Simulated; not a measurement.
`[CH3][In]([NH2])[TeH]` from Hartree–Fock to CCSD(T)

```xyz
10

C     0.288   -1.206    1.199
In   -0.088    0.335   -0.239
N    -0.229   -0.040   -2.216
Te   -0.608    2.911    0.390
H    -0.532   -1.242    1.918
H     0.378   -2.173    0.704
H     1.212   -0.987    1.735
H    -0.189    0.712   -2.886
H     0.190   -0.871   -2.605
H    -0.422    2.562    2.000
```

Charge 0, multiplicity 1. Correlated methods include outer-core shells of In, Te, which these sets cover unevenly. In, Te takes the def2 core potential. All single points use the PBE0-D4/def2-TZVP geometry. It is one conformer, not always the lowest. Frozen core, restricted reference.

```tsv
basis	HF (Eh)	MP2 corr.	CCSD corr.	(T)	CCSD(T) total
def2-SVP	-551.97026	-0.53214	-0.57693	-0.01751	-552.56470
def2-TZVPP	-552.10561	-1.15638	-1.14955	-0.03680	-553.29196
def2-QZVPP	-552.11359	-1.53264	–	–	–
```

Wall times of runs on this molecule (10 atoms): PBE0-D4/def2-SVP single point, 3.2 s on 2 threads; PBE0-D4/def2-TZVP vibrational analysis, 2.3 min on one NVIDIA H100 GPU, with 2 threads. The processor was AMD EPYC 7R13. The hosts and some GPUs were shared, and the program was a development build.
